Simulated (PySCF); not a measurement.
Isomers C₄H₅F₃O₂Si:

A. SMILES O=C/C(=C/C(F)(F)F)O[SiH3]
B. SMILES O=CO[SiH2]CC(F)=C(F)F
C. `O=CO/C([SiH3])=C\C(F)(F)F`
D. SMILES O=C[SiH2]CC(=O)C(F)(F)F

Spectrum 1. 13C{1H} NMR (computed): δ 166.4 (C), 165.3 (CH), 135.2 (C), 15.9 (CH2).

Spectrum 2. 13C{1H} NMR (computed): δ 166.3 (CH), 165.3 (C), 131.1 (C), 126.2 (CH).

Spectrum 3. 13C{1H} NMR (computed): δ 190.5 (CH), 158.1 (C), 132.7 (C), 115.5 (CH).

Spectrum 4. 13C{1H} NMR (computed): δ 242.9 (CH), 198.3 (C), 126.2 (C), 27.9 (CH2).

How the numbers were obtained: PBE0/pcSseg-1 with gauge-including orbitals, coordinates at the GFN2-xTB level, in PySCF 2.14 (relativity neglected, in vacuum, equivalent nuclei averaged, one computed conformer).

References, each an isolated molecule treated in the same way: 13C (186.93 ppm) against TMS. Splittings of carbon signals by F and P are missing where no couplings were computed. Shifts are as computed. Against solution values, carbons near 30 ppm lie about +3 ppm off and those near 130 ppm about +5 ppm. Of 1309 compounds with measured shifts, 239 miss one by over three times the rms of a fit or turn the order of signals round; such compounds aren't used in these exercises.

Question: Which spectrum belongs to which compound?

Answer: 1–B, 2–C, 3–A, 4–D.

- Spectrum 1 (B): 4 13C signals; δC 135.2 is a fully substituted alkene carbon; δC 166.4 is a fully substituted alkene carbon.
- Spectrum 2 (C): 4 13C signals; δC 166.3 is an ester carbonyl carbon; δC 165.3 is an alkene carbon bearing oxygen.
- Spectrum 3 (A): 4 13C signals; δC 190.5 is an aldehyde carbonyl carbon; δC 158.1 is an alkene carbon bearing oxygen.
- Spectrum 4 (D): 4 13C signals; δC 198.3 is a ketone carbonyl carbon; δC 126.2 is a CF3 carbon.

Run times: 4 timed runs behind this (PBE0/pcSseg-1 NMR shielding; inputs of 15 atoms) needed 63 s to 2.4 min of wall time each, on one thread of Arm Neoverse N1 or Intel Xeon at 2.5 GHz. The hosts were shared with other jobs.
